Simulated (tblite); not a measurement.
C3H9AsSi.
Numbering: `[AsH2:1][SiH:2]1[CH2:3][CH2:4][CH2:5]1` (hydrogens: H6, H7 on As1; H8 on Si2; H9, H10 on C3; H11, H12 on C4; H13, H14 on C5)

Computed with GFN2-xTB (tblite), gas phase: L-BFGS steps from a force-field or distance-geometry start until the largest atomic force falls under 0.01 eV/Å.

Step 0: E = -409.1258 eV
```
atom  x, y, z in Å  |  force x, y, z in eV/Å
As1     2.3436   -0.5681    0.7883    1.181  -0.969   1.361
Si2     0.3019    0.4938    0.9442    1.498   1.119   0.602
C3     -0.3038    0.9001   -0.7647    1.057   0.684  -1.859
C4     -0.9700   -0.4628   -0.8121   -1.115   0.537  -0.007
C5     -1.2208   -0.5049    0.6811   -1.528  -1.121   0.902
H6      3.3814    0.5320    0.3727   -0.892  -0.494  -0.510
H7      2.3638   -1.6092   -0.3890   -0.179   1.149  -0.034
H8      0.1760    1.5510    1.9467    0.174   0.069   0.204
H9      0.4972    0.8972   -1.5447   -0.716   0.919   0.249
H10    -1.0005    1.7601   -0.7947    0.482  -0.624  -0.529
H11    -1.9057   -0.4021   -1.3994    0.565  -0.743  -0.041
H12    -0.2481   -1.2367   -1.1165   -0.588   0.190  -0.183
H13    -1.3044   -1.4806    1.1679   -0.396   0.018  -0.202
H14    -2.1114    0.1297    0.8981    0.456  -0.733   0.046
```

Step 1: E = -409.3878 eV
```
atom  x, y, z in Å  |  force x, y, z in eV/Å
As1     2.3605   -0.5820    0.8077    1.042  -0.854   1.235
Si2     0.3233    0.5098    0.9528    0.399   0.323  -0.290
C3     -0.2887    0.9099   -0.7912    0.195  -0.057  -0.172
C4     -0.9859   -0.4551   -0.8122   -0.092   0.342   0.365
C5     -1.2426   -0.5210    0.6940    0.061   0.160   0.084
H6      3.3687    0.5250    0.3654   -0.820  -0.474  -0.461
H7      2.3613   -1.5928   -0.3895   -0.181   1.103  -0.001
H8      0.1785    1.5520    1.9496    0.166   0.256   0.354
H9      0.4870    0.9103   -1.5412   -0.030   0.807  -0.485
H10    -0.9936    1.7512   -0.8022    0.381  -0.337  -0.541
H11    -1.8976   -0.4127   -1.4000    0.051  -0.585  -0.284
H12    -0.2565   -1.2340   -1.1191   -0.714   0.306  -0.087
H13    -1.3101   -1.4803    1.1650   -0.433  -0.534   0.050
H14    -2.1049    0.1192    0.8988   -0.025  -0.455   0.232
```

Step 2: E = -409.6349 eV
```
atom  x, y, z in Å  |  force x, y, z in eV/Å
As1     2.3953   -0.6105    0.8486    0.624  -0.563   0.913
Si2     0.3455    0.5270    0.9510   -0.026  -0.206  -0.447
C3     -0.2751    0.9143   -0.8111   -0.306  -0.460   0.794
C4     -0.9976   -0.4424   -0.8036    0.389   0.045   0.203
C5     -1.2542   -0.5267    0.7037    0.992   0.356  -0.166
H6      3.3416    0.5095    0.3501   -0.677  -0.431  -0.355
H7      2.3555   -1.5568   -0.3898   -0.162   0.981   0.087
H8      0.1839    1.5587    1.9598    0.167   0.257   0.301
H9      0.4802    0.9373   -1.5506    0.460   0.602  -0.969
H10    -0.9804    1.7379   -0.8196    0.142   0.052  -0.455
H11    -1.8916   -0.4329   -1.4071   -0.215  -0.359  -0.296
H12    -0.2784   -1.2251   -1.1227   -0.586   0.243   0.001
H13    -1.3237   -1.4929    1.1645   -0.332  -0.434  -0.005
H14    -2.1016    0.1022    0.9047   -0.469  -0.084   0.393
```

Question: Estimate the geometry and energy of step 3. (The exact step hangs on the optimiser's Hessian estimate; all steps are aligned on step 2, rigid shifts and turns removed.)

Answer: E = -409.8916 eV, largest force 1.345 eV/Å
```
atom  x, y, z in Å  |  force x, y, z in eV/Å
As1     2.4530   -0.6594    0.9216    0.015  -0.067   0.234
Si2     0.3793    0.5469    0.9442   -0.302  -0.658  -0.169
C3     -0.2614    0.9123   -0.8248   -0.088  -0.537   0.825
C4     -1.0083   -0.4255   -0.7918    0.433  -0.332  -0.106
C5     -1.2519   -0.5345    0.7170    1.176   0.585  -0.290
H6      3.2912    0.4796    0.3225   -0.433  -0.362  -0.128
H7      2.3443   -1.4878   -0.3879   -0.128   0.729   0.288
H8      0.1950    1.5719    1.9784    0.186   0.114   0.080
H9      0.4802    0.9857   -1.5830    0.345   0.236  -0.774
H10    -0.9610    1.7224   -0.8520   -0.191   0.488  -0.233
H11    -1.8867   -0.4671   -1.4213   -0.321  -0.004  -0.088
H12    -0.3186   -1.2093   -1.1275   -0.125  -0.071   0.028
H13    -1.3481   -1.5141    1.1614   -0.111  -0.192  -0.125
H14    -2.1077    0.0787    0.9212   -0.458   0.071   0.459
```

The energy changes by -0.2567 eV. The first-order estimate −F·Δx gives -0.3964 eV and the mean of the old and new forces, exact on a quadratic surface, -0.2563 eV. The step makes an angle of 44° with the force vector and moves no atom by more than 0.105 Å.

What follows is the cost of the whole relaxation. On Arm Neoverse N1, one thread, no GPU, shared host with 64 logical CPUs at a one-minute load of 47, this took 0.62 s wall.
